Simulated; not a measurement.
Stepwise reaction of `[NH2][Zn][NH2]` with hydrogen, as a gas-phase model of exchange steps in deposition or etching. ΔE in kJ/mol; ΔG adds harmonic PBE0-D4 terms to CCSD(T)/CBS, at 1 bar.

Program: an electronic-structure code. Geometries: PBE0-D4/def2-TZVP. ΔE: electronic, gas phase. CCSD(T)/CBS is the MP2 limit (def2-TZVPP, def2-QZVPP) plus CCSD(T) − MP2 in def2-TZVPP, frozen cores. This one scheme is used for every species. Functionals use def2-TZVPP. B3LYP here is the variant with VWN-RPA as its local correlation; programs differ in this. Scalar relativity is left out up to krypton. One conformer a species, not always the lowest.

```tsv
step	reaction	PBE-D4	B3LYP-D4	ωB97M-V	CCSD(T)/CBS	ΔG(500 K)
1	`[NH2][Zn][NH2]` + H₂ → `[NH2][ZnH]` + NH₃	-9.5	-12.3	-13.7	-4.3	-5.8
```

Problem. Give the row of step 2, `[NH2][ZnH]` + H₂ → `[ZnH2]` + NH₃. (Estimate.)

Solution. Computed: 
| step | reaction | PBE-D4 | B3LYP-D4 | ωB97M-V | CCSD(T)/CBS | ΔG(500 K) |
| --- | --- | --- | --- | --- | --- | --- |
| 2 | `[NH2][ZnH]` + H₂ → `[ZnH2]` + NH₃ | 1.2 | -2.0 | -3.2 | 5.4 | 17.5 |

Problem. By hand: ΔE of the 2 steps together at CCSD(T)/CBS.

Solution. (-4.3) + (5.4) = 1.1 kJ/mol, or 0.6 kJ/mol a step.

In ΔE each step is higher than the one before. ΔG lies between -5.8 and 17.5 kJ/mol a step. PBE-D4 differs from CCSD(T)/CBS by -5.2 to -4.2 kJ/mol a step. Isolated molecules leave out the surface, adducts and barriers. Largest T1 diagnostic: 0.016.

Wall times of runs on species here (2 to 7 atoms): PBE0-D4/def2-TZVPP single point (5 runs), 0.05 to 1.3 s each; PBE-D4/def2-TZVPP single point (5 runs), 0.1 to 1.3 s each; wB97M-V/def2-TZVPP single point (5 runs), 0.15 to 4.9 s each; PBE0-D4/def2-TZVP vibrational analysis (5 runs), 0.15 to 37 s each. They ran on 2 to 4 threads of AMD EPYC 7R13 (where recorded). Some hosts were shared, so the times are rough. The program was a development build.
